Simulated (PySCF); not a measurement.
## Static response to an electric field

ZnCl2(NMe3)2, C₆H₁₈Cl₂N₂Zn (singlet state).
Structure used (PBE0-D3(BJ)/def2-SVP), in Å, numbered top down from 1:
```
atom  x, y, z in Å
Zn1    0.9524    0.0266    0.6059
Cl2    0.5928    0.1620    2.8026
Cl3    2.8079   -0.0699   -0.6258
N4     0.0034    1.8017   -0.0943
C5    -1.3458    1.9205    0.4521
C6     0.8753    2.8385    0.4686
C7     0.0137    1.8655   -1.5535
H8    -1.7736    2.9216    0.2571
H9    -1.3099    1.7348    1.5350
H10   -2.0022    1.1698   -0.0112
H11    0.8936    2.7355    1.5627
H12    1.8958    2.6949    0.0863
H13    0.5160    3.8480    0.1949
H14    1.0283    1.6425   -1.9141
H15   -0.6741    1.1124   -1.9640
H16   -0.3043    2.8612   -1.9148
N17   -0.0073   -1.8034    0.0961
C18   -0.0292   -1.9944   -1.3522
C19    0.8906   -2.7767    0.7277
C20   -1.3423   -1.8879    0.6815
H21   -0.3450   -3.0203   -1.6181
H22    0.9749   -1.7957   -1.7531
H23   -0.7346   -1.2858   -1.8096
H24    1.8998   -2.6562    0.3092
H25    0.9330   -2.5760    1.8076
H26    0.5374   -3.8106    0.5556
H27   -1.2855   -1.6123    1.7442
H28   -2.0171   -1.1831    0.1746
H29   -1.7634   -2.9055    0.5794
```

Level: B3LYP/def2-SVPD (PySCF), static field, nuclei fixed, core orbitals frozen in the response. The polarisability tensor in these axes (au):

```
x   139.19  -0.21  -3.28
y    -0.21 152.48  -0.46
z    -3.28  -0.46 142.07
```

**Question.** Diagonalise the tensor; give its mean and Δα, where Δα² is half the sum of the squared differences of the eigenvalues.

**Answer.** Principal values 137.03, 144.21 and 152.50 au; mean 144.58 au = 21.42 Å³ = 23.84 × 10⁻⁴⁰ C²·m²/J; Δα = 13.41 au (9 % of the mean).

**Question.** What is the dipole moment, and where does it point?

**Answer.** (-5.61, -0.15, -3.59) D, 6.66 D in size, pointing from the negative to the positive side. Measured along this direction, the outermost atoms are Cl3 and Cl2 at the negative end and H10, H28, H23 and H15 at the positive end.

**Question.** Find the Langevin capture rate constant for H3O+ (19.018 u) meeting this molecule (252.014 u), k = 2.342 × 10⁻⁹ cm³/s × √(α in Å³ / reduced mass in u).

**Answer.** The reduced mass is 17.68 u, so k = 2.58 × 10⁻⁹ cm³/s. The formula leaves out the permanent dipole, which adds to the capture rate.

**Question.** Give the eigenvalues of the traceless quadrupole moment Θ = ½Σq(3rr − r²1), origin at the centre of nuclear charge.

**Answer.** -19.60, -3.34, 22.94 D·Å. The values depend on the origin, since the dipole doesn't vanish. The electronic extent ⟨r²⟩ about the same centre is 2785 bohr², a root-mean-square distance of 2.43 Å for the 132 electrons.

**Question.** Rayleigh depolarisation ratio (linearly polarised light, static tensor)?

**Answer.** ρ = 3Δα²/(45ᾱ² + 4Δα²) = 539.2/(940673 + 718.9) = 0.000573.

**Question.** What would n − 1 = 2πNα be for an ideal gas of these molecules at 350 K and 1 atm, electronic part alone?

**Answer.** N = p/kT = 2.0968 × 10¹⁹ cm⁻³, so n − 1 = 2π × N × 21.42 × 10⁻²⁴ cm³ = 2823 × 10⁻⁶ at long wavelengths, for an ideal gas.

Geometry: PBE0-D3(BJ)/def2-SVP; no solvent, vibrations or thermal averaging.

Run time: the TDDFT B3LYP/def2-SVPD run behind this (29 atoms in its input) needed 1.7 min on 2 threads of AMD EPYC 9R45, with a peak memory of 3.1 GiB. The host was shared with other jobs.
